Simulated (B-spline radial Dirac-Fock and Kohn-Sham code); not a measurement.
## The K (1s) hole of berkelium ions: width and yield against charge

Level of theory: one-electron (LDA, Dirac) transition rates at Dirac-Fock energies; a radial atomic solver. Tabulated ground configurations, configuration averages; single configurations, so decays that open only by mixing (as 1s 2s² with 1s 2p² in Be-like ions) are missing and such tiny yields are far too low.

```csv
ion,configuration,radiative (eV),non-radiative (eV),yield
Bk,[Rn] 5f9 7s2,112,2.26,0.980
Bk⁺,[Rn] 5f9 7s1,112,2.26,0.980
Bk²⁺,[Rn] 5f9,112,2.26,0.980
Bk³⁺,[Rn] 5f8,112,2.26,0.980
Bk⁴⁺,[Rn] 5f7,112,2.26,0.980
Bk⁵⁺,[Rn] 5f6,112,2.27,0.980
Bk⁶⁺,[Rn] 5f5,112,2.27,0.980
Bk⁷⁺,[Rn] 5f4,112,2.27,0.980
```

Values without a named source are computed, but for edge energies of neutral atoms, which are taken from tables.
